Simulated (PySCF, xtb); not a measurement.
C2H8GeO, SMILES [CH3][GeH]([CH3])[OH]. One conformer was computed; it need not be the lowest.

Harmonic wavenumbers (cm⁻¹) from GFN2-xTB run with xtb at its own minimum, in rising order: 106, 116, 154, 181, 187, 217, 535, 567, 582, 588, 616, 746, 794, 799, 800, 822, 1322, 1324, 1459, 1464, 1464, 1468, 1955, 3002, 3005, 3026, 3026, 3043, 3046, 3659.

Q: What does PBE-D3(BJ)/def2-SVP (PySCF) give at its own minimum? (An estimate is asked for; the answer gives what the named calculation found.)

A: 109, 118, 143, 166, 196, 208, 564, 575, 593, 655, 676, 718, 806, 812, 816, 900, 1198, 1204, 1379, 1380, 1385, 1392, 2086, 2979, 2979, 3080, 3081, 3094, 3094, 3734. Paired by order, the mean absolute difference is 46 cm⁻¹ and the zero-point energies are 57.3 and 57.4 kcal/mol.
